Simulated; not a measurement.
All values below come from frozen-core CCSD(T)/cc-pVTZ // PBE0-D4/def2-TZVP.

Input:
```yaml
crystal:
  periodic: [false, false, false]
  atoms:
    - { symbol: C, position_ang: [1.083249, -0.724958, -0.018148] }
    - { symbol: C, position_ang: [-0.219991, -1.206623, 0.069042] }
    - { symbol: C, position_ang: [-1.376505, -0.300538, 0.082197] }
    - { symbol: N, position_ang: [-0.95309, 1.020316, -0.002618] }
    - { symbol: C, position_ang: [0.167713, 1.57118, -0.084609] }
    - { symbol: C, position_ang: [1.306776, 0.630754, -0.094643] }
    - { symbol: H, position_ang: [1.92386, -1.417348, -0.025994] }
    - { symbol: H, position_ang: [-0.445492, -2.274167, 0.132042] }
    - { symbol: H, position_ang: [-2.081024, -0.554291, -0.745304] }
    - { symbol: H, position_ang: [-1.995287, -0.470049, 0.995363] }
    - { symbol: H, position_ang: [0.284524, 2.660731, -0.142395] }
    - { symbol: H, position_ang: [2.305267, 1.064997, -0.164934] }
basis:
  gaussian: { orbitals: cc-pVTZ }
correlation:
  method: ccsd_t
total_charge: 2
magnetization:
  spin_polarized: true
  initial_magnetization: 1
```

Output:

```
Functional definition: HF
1523 factors; integrals over basis functions are off by at most 1.1e-3 eV
mean field evaluation 1: about -6701.1374 eV, gradient 3.6e1 eV
mean field evaluation 2: about -6701.1443 eV, gradient 3.6e1 eV
mean field evaluation 4: about -6708.6165 eV, gradient 5.6e0 eV
mean field evaluation 8: about -6709.2295 eV, gradient 7.3e-1 eV
mean field evaluation 16: about -6709.4482 eV, gradient 1.8e-1 eV
mean field evaluation 32: about -6709.2547 eV, gradient 4.4e-1 eV
mean field evaluation 64: about -6709.1881 eV, gradient 6.7e-1 eV
mean field evaluation 96: about -6709.1385 eV, gradient 9.6e-1 eV
mean field evaluation 128: about -6708.0446 eV, gradient 9.0e0 eV
mean field evaluation 160: about -6709.2039 eV, gradient 2.9e-1 eV
mean field evaluation 192: about -6707.4843 eV, gradient 7.1e-1 eV
mean field evaluation 224: about -6707.3857 eV, gradient 8.0e-1 eV
mean field evaluation 256: about -6704.0930 eV, gradient 2.5e0 eV
mean field evaluation 288: about -6707.4026 eV, gradient 7.6e-4 eV
mean field evaluation 320: about -6706.8533 eV, gradient 3.7e-1 eV
mean field evaluation 352: about -6706.8760 eV, gradient 3.0e-1 eV
mean field evaluation 384: about -6706.9573 eV, gradient 7.8e-1 eV
mean field evaluation 416: about -6705.5119 eV, gradient 7.2e-3 eV
mean field evaluation 448: about -6704.8562 eV, gradient 2.2e1 eV
mean field evaluation 480: about -6707.0628 eV, gradient 1.1e0 eV
mean field evaluation 512: about -6706.8905 eV, gradient 4.3e-1 eV
mean field evaluation 544: about -6706.7989 eV, gradient 7.9e-1 eV
mean field evaluation 576: about -6707.3884 eV, gradient 3.8e-1 eV
mean field -6709.44904813 eV, -246.5677046910 hartree, gradient 2.4e-6 eV, S^2 1.306073; 10 other end points of the search recorded, 0 dependent functions left out
determinant -6709.44904813 eV, -246.5677046910 hartree, with singles and doubles -6735.17375896 eV, -247.5130703772 hartree
determinant -6707.51087344 eV, -246.4964780846 hartree, with singles and doubles -6733.01691119 eV, -247.4338076834 hartree
determinant -6707.40256269 eV, -246.4924977382 hartree, with singles and doubles -6732.45398407 eV, -247.4131204934 hartree
6 core orbitals not correlated
reference -6709.44904813 eV, -246.5677046910 hartree; 15, 14 occupied and 243, 244 virtual orbitals, 1523 factors
second order -23.59824746 eV of doubles, -0.00000000 eV of singles
cycle   1  -25.37582551 eV  change    -2.1e0 eV  update   3.3e-2
cycle   2  -25.44650631 eV  change   -7.1e-2 eV  update   1.0e-2
cycle   3  -25.44976868 eV  change   -3.3e-3 eV  update   6.2e-3
cycle   4  -25.46421110 eV  change   -1.4e-2 eV  update   4.4e-3
cycle   5  -25.47758053 eV  change   -1.3e-2 eV  update   2.3e-3
cycle   6  -25.48199999 eV  change   -4.4e-3 eV  update   9.1e-4
cycle   7  -25.48307963 eV  change   -1.1e-3 eV  update   3.3e-4
cycle   8  -25.48333215 eV  change   -2.5e-4 eV  update   1.6e-4
cycle   9  -25.48327890 eV  change    5.3e-5 eV  update   8.9e-5
cycle  10  -25.48318304 eV  change    9.6e-5 eV  update   3.8e-5
cycle  11  -25.48320157 eV  change   -1.9e-5 eV  update   1.6e-5
perturbative correction -1.32780750 eV, -0.0487960256 hartree
Total energy: -6736.26005721 eV, -247.5529911013 hartree
```

Cost: about 30 core-minutes (a rough figure).
